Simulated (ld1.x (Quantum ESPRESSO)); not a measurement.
## neptunium (Np): TM pseudisation with LDA (PZ), scalar-relativistic reference atom.

Np (Z = 93), norm-conserving Troullier–Martins (Kleinman–Bylander form), made with ld1.x (Quantum ESPRESSO) 7.5 (LDA (PZ), scalar-relativistic). Core [Xe] 4f14 5d10 6s2, reference 5f3.5 6p6 6d1.5 7s2 7p0. Waves: 6p (bound): rc 2.05 bohr; 6d (bound): rc 4.15 bohr; 5f (bound): rc 1.00 bohr; 7s (bound): rc 3.20 bohr. Local part: the s channel. Core correction: Bessel-smoothed model core inside 0.75 bohr.

Results:

- Cutoffs needed: 180 Ry and 230 Ry (the cutoffs (Ry, on a coarse ladder) from which the occupation-weighted sum of valence levels, in a spherical-Bessel basis at the reference potential, stays within 10 and 1 mRy of its value at 400 Ry)
- Ghost test: no extra level below or beside the all-electron valence levels (p, d, f, s tested) (spherical-Bessel basis up to 400 Ry, 20 bohr box)
- Configuration tests: 1 of 9 tests not solved or not reliable

Generation and tests took about 3.1 s on one core of a shared server CPU.
